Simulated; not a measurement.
Basis sets compared for trans-NiH2(CNMe)2 (C₄H₈N₂Ni). The state is a singlet with charge 0. Geometry PBE0-D4/def2-SVP. The program on 4 threads of Arm Neoverse V1 on a shared host; times are rough, and most runs start from earlier orbitals.

```xyz
15

C     1.0902    1.3766    0.2696
C     2.6655    3.3711    0.6658
C    -1.0881   -1.3779   -0.2712
C    -2.6661   -3.3707   -0.6648
N     1.8086    2.2846    0.4465
N    -1.8069   -2.2852   -0.4493
Ni    0.0011   -0.0008   -0.0008
H    -1.0318    0.9292   -0.5812
H     2.0922    4.2573    0.9787
H     3.2066    3.6180   -0.2604
H     3.4033    3.1326    1.4473
H     1.0338   -0.9310    0.5796
H    -3.2709   -3.5576    0.2357
H    -2.0900   -4.2812   -0.8908
H    -3.3475   -3.1652   -1.5047
```

The restricted singlet is unstable towards broken spin symmetry in Hartree–Fock (as tested in another run); at PBE-D4/def2-SVP, PBE-D4/def2-TZVP, PBE0-D4/def2-SVP, PBE0-D4/def2-TZVP this wasn't settled. No other spin state of charge 0 was run. Another isomer (singlet) lies 0.89 eV lower at PBE0-D4/def2-TZVP; other spin states weren't run for this one.

Binding counts from free atoms (C triplet, N quartet, Ni triplet, H doublet) in the same basis, without a counterpoise term.

| level | functions | energy (Eh) | HOMO (eV) | LUMO (eV) | binding per atom (eV) | wall time |
| --- | --- | --- | --- | --- | --- | --- |
| PBE-D4/def2-SVP | 155 | -1774.0600 | -3.87 | -1.36 | 4.25 | 1.9 s |
| PBE0-D4/def2-SVP | 155 | -1774.0383 | -5.68 | -0.43 | 4.04 | 2.9 s |

(1) Estimate the rows for PBE-D4/def2-TZVP (with forces), PBE0-D4/def2-TZVP.

## Answers

(1) 
```json
{"level": "PBE-D4/def2-TZVP (with forces)", "functions": "279", "energy (Eh)": "-1774.5829", "HOMO (eV)": "-4.23", "LUMO (eV)": "-1.59", "binding per atom (eV)": "4.17", "wall time": "4.6 s"}
{"level": "PBE0-D4/def2-TZVP", "functions": "279", "energy (Eh)": "-1774.5506", "HOMO (eV)": "-6.01", "LUMO (eV)": "-0.65", "binding per atom (eV)": "3.98", "wall time": "8.5 s"}
```
